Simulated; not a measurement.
Program: an electronic-structure code. Geometries: PBE0-D4/def2-TZVP. ΔE: electronic, gas phase. CCSD(T)/CBS is the MP2 limit (def2-TZVPP, def2-QZVPP) plus CCSD(T) − MP2 in def2-TZVPP, frozen cores. This one scheme is used for every species. Triplets are unrestricted, without spin–orbit coupling. For As outer-core shells are correlated without core-valence functions, which leaves a few kJ/mol of doubt a bond. Scalar relativity is left out up to krypton. One conformer a species, not always the lowest.

Consider the formal loss of a carbene: `C[AsH]C[SiH3]` → `C[AsH][SiH3]` + `[CH2]` (triplet).

```
          species  HF/def2-QZVPP energy (Eh)
  `C[AsH]C[SiH3]`                -2604.20204
   `C[AsH][SiH3]`                -2565.15661
`[CH2]` (triplet)                  -38.94055
```

(1) Work out ΔE.

(2) What do rigid-rotor, harmonic-oscillator terms from PBE0-D4/def2-TZVP frequencies (298.15 K, 1 bar) make of the CCSD(T)/CBS value? (Best estimate.)

Largest T1 diagnostic among the species: 0.011.

Results:

(1) ΔE = (-2565.15661) + (-38.94055) − (-2604.20204) = 0.10488 Eh = +275.4 kJ/mol. CCSD(T)/CBS gives +424.1 kJ/mol.

(2) The program gave: ΔZPE = -25.8 kJ/mol, ΔH = +404.8 kJ/mol, ΔS = 158 J/(mol·K), ΔG = +357.6 kJ/mol. Open shells count their whole term as degenerate. Modes under 50 cm⁻¹ make the entropy rough.

From PBE to PBE0 (25 % exact exchange), in def2-TZVPP and without D4, ΔE moves by −6.5 kJ/mol. Leaving LDA and LC-ωPBE aside and taking each functional with its dispersion term where it has one, the values, not all of them listed here, spread over 40.1 kJ/mol, from r2SCAN0-D4 to ωB97X-V. LDA lies +72.5 kJ/mol from PBE without D4. In def2-TZVPP, CCSD(T) changes the Hartree–Fock value by +140.4 kJ/mol (the triples alone add +11.6 kJ/mol) and MP2 changes it by +156.5 kJ/mol.

Wall-clock times of runs on species here (3 to 13 atoms): LC-wPBE/def2-TZVPP single point (3 runs), 0.55 to 4.4 s each; wB97X-V/def2-TZVPP single point (3 runs), 0.96 to 11 s each; PBE0-D4/def2-TZVP relaxation (3 runs), 2.4 to 64 s each; PBE0-D4/def2-TZVP vibrational analysis (3 runs), 1.9 s to 3.7 min each. They ran on 2 to 4 threads of various AMD EPYC and Arm Neoverse processors. The hosts were shared, so the times are rough. The program was a development build.
